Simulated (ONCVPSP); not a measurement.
## Logarithmic derivatives: barium (Ba), ONCV

ONCVPSP 4.0.1 input, shortened (lines: element, Z, core and valence counts, functional; n l f; lmax; l rc ep ncon nbas qcut; lloc lpopt rc5 dvloc0; l nproj debl; icmod fcfact rcfact), PBE, scalar-relativistic:

```
  Ba 56.00    9    3        4      upf
    1    0    2.00
    2    0    2.00
    2    1    6.00
    3    0    2.00
    3    1    6.00
    3    2   10.00
    4    0    2.00
    4    1    6.00
    4    2   10.00
    5    0    2.00
    5    1    6.00
    6    0    2.00
    2
    0    2.15    0.00    4    7    5.30
    1    2.10    0.00    4    8    4.40
    2    1.75    0.15    4    7    6.40
    4    4    1.55    0.00
    0    2    0.40
    1    3    2.00
    2    2    3.30
    0    0.00    0.00
```

In the d channel the program set the typed energies aside and used 0.050, 3.350 Ha.

The phase is arctan(r·R′/R) of the radial function R(r), unwrapped; energies in Ha, scanned from -3 to 5 Ha. A pole is an energy at which the radial function vanishes at the test radius. The pseudo phase is shifted by a multiple of π to meet the all-electron one at the reference energy, and phase errors are pseudo minus all-electron; the curves can meet again beyond the range given. Levels narrower than the energy grid can be missing from the lists of poles.

**Question.** For each channel, where are the poles, and over which energies does the pseudopotential scatter like the atom?

**Answer.**

```json
{"channel": "s", "radius (bohr)": "2.18", "reference energy (Ha)": "-0.12", "poles, all-electron": "-0.61", "poles, pseudo": "-0.61, 3.79", "unbroken range about the reference energy with phases within 0.05 rad": "below 3.6", "phase error 1 Ha above the reference energy (rad)": "-0.001"}
{"channel": "p", "radius (bohr)": "2.13", "reference energy (Ha)": "-0.69", "poles, all-electron": "0.40", "poles, pseudo": "0.40", "unbroken range about the reference energy with phases within 0.05 rad": "the whole range", "phase error 1 Ha above the reference energy (rad)": "-0.000"}
{"channel": "d", "radius (bohr)": "1.78", "reference energy (Ha)": "0.05", "poles, all-electron": "3.75", "poles, pseudo": "-0.64, 3.75", "unbroken range about the reference energy with phases within 0.05 rad": "above -0.4", "phase error 1 Ha above the reference energy (rad)": "+0.008"}
```

Note: ghosts flagged at negative energy: d at -17.8 eV; GHOST(+) flagged for s at 103.9 eV. A true bound ghost makes a file unfit for plane-wave use.

Phases in the s channel:

```json
{"E (Ha)": "-2.98", "all-electron": "1.216", "pseudo": "1.216"}
{"E (Ha)": "-2.54", "all-electron": "1.105", "pseudo": "1.105"}
{"E (Ha)": "-2.10", "all-electron": "0.806", "pseudo": "0.806"}
{"E (Ha)": "-1.66", "all-electron": "-0.380", "pseudo": "-0.380"}
{"E (Ha)": "-1.22", "all-electron": "-1.283", "pseudo": "-1.283"}
{"E (Ha)": "-0.78", "all-electron": "-1.520", "pseudo": "-1.520"}
{"E (Ha)": "-0.34", "all-electron": "-1.637", "pseudo": "-1.637"}
{"E (Ha)": "0.10", "all-electron": "-1.729", "pseudo": "-1.729"}
{"E (Ha)": "0.54", "all-electron": "-1.834", "pseudo": "-1.834"}
{"E (Ha)": "0.98", "all-electron": "-2.005", "pseudo": "-2.006"}
{"E (Ha)": "1.42", "all-electron": "-2.417", "pseudo": "-2.423"}
{"E (Ha)": "1.86", "all-electron": "-3.466", "pseudo": "-3.491"}
{"E (Ha)": "2.30", "all-electron": "-4.165", "pseudo": "-4.183"}
{"E (Ha)": "2.74", "all-electron": "-4.405", "pseudo": "-4.420"}
{"E (Ha)": "3.18", "all-electron": "-4.517", "pseudo": "-4.535"}
{"E (Ha)": "3.62", "all-electron": "-4.582", "pseudo": "-4.625"}
{"E (Ha)": "4.06", "all-electron": "-4.626", "pseudo": "-7.704"}
{"E (Ha)": "4.50", "all-electron": "-4.660", "pseudo": "-7.784"}
{"E (Ha)": "4.94", "all-electron": "-4.688", "pseudo": "-7.819"}
```

Cost: the ONCVPSP run behind this needed 7.9 s of wall time on one thread (processor not recorded).
